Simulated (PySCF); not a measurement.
## Computed properties of B2(mu-H)2(Me)4 (C4H14B2), SMILES CBC.CBC (of the two monomers; the molecule is their bridged dimer), neutral, multiplicity 1

B2(mu-H)2(Me)4 (C₄H₁₄B₂), SMILES B(C)C.B(C)C (of the two monomers; the molecule is their bridged dimer), neutral, multiplicity 1. The structure is a stationary point at B3LYP-D3(BJ)/def2-SVP. The isomer is the one that the SMILES or the coordinates give; other isomers of the formula were not compared. Other conformers were not sampled. All values are computed for the isolated molecule unless a solvent is named; none is compared with measurement here.

**Structure.** The optimised structure has D2h symmetry. All 54 harmonic modes at B3LYP-D3(BJ)/def2-SVP (PySCF) are real, so it is a minimum.

**Vibrations.** The strongest infrared lines (harmonic, unscaled, degenerate partners summed) lie at 1685 cm⁻¹ (990 km/mol, H 95 %), 1027 cm⁻¹ (168 km/mol, H 47 %, B 31 %, C 22 %), 1337 cm⁻¹ (91 km/mol, H 67 %, C 27 %). The softest mode is at 128 cm⁻¹ and the zero-point energy is 110.7 kcal/mol.

**Electronic structure.** CAM-B3LYP/def2-TZVP (PySCF) places the frontier levels at -9.95 and 1.12 eV, a gap of 11.07 eV, and gives a dipole moment of 0.00 D.

**Excitations.** TDA-M06-2X/def2-SVPD (PySCF) has S1 at 7.31 eV (170 nm, f = 0.000, dark); the most intense of the 6 singlets computed lies at 8.43 eV (f = 0.06). T1 (TDA) is at 7.10 eV, 0.21 eV under S1. No vertical singlet excitation falls in the visible range (under 3.1 eV).

**NMR.** GIAO shifts at KT2/pcSseg-1 (PySCF) (non-relativistic, atoms alike by connectivity averaged): ¹³C at 4.7 ppm against TMS; ¹H from 0.8 to 1.5 ppm against TMS; ¹¹B at 12.2 ppm against BF3.
